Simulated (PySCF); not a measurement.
Working with the constants of FmH

UHF-SCS-MP2 constants of FmH, quartet, about 12.0 electrons in the 5f shell (Mulliken), real f orbitals that mix terms (PySCF, spin-free X2C with a Gaussian nucleus, basis sets Fm cc-pVDZ-X2C, H cc-pVDZ-DK; masses 257.0951 and 1.0078 u):

```
ωe              : 1242.0 cm⁻¹
ωexe            : 20.3 cm⁻¹
Be              : 3.9161 cm⁻¹
αe              : 0.0908 cm⁻¹
D (centrifugal) : 0.000156 cm⁻¹
```

Task: Give the vibrational terms G(v) and spacings up to v = 6.

Result: G(v) = ωe(v+½) − ωexe(v+½)².

| v | G(v) (cm⁻¹) | G(v) − G(v−1) | Bv (cm⁻¹) |
| --- | --- | --- | --- |
| 0 | 616 |  | 3.871 |
| 1 | 1817 | 1201 | 3.780 |
| 2 | 2978 | 1161 | 3.689 |
| 3 | 4098 | 1120 | 3.598 |
| 4 | 5178 | 1080 | 3.508 |
| 5 | 6217 | 1039 | 3.417 |
| 6 | 7215 | 998 | 3.326 |

Correlated steps freeze 34 core orbitals. Spin–orbit coupling is left out, which matters for elements this heavy, above all for dissociation energies. With d or f electrons several states lie close, and the lowest PBE0 determinant need not be the measured ground state.
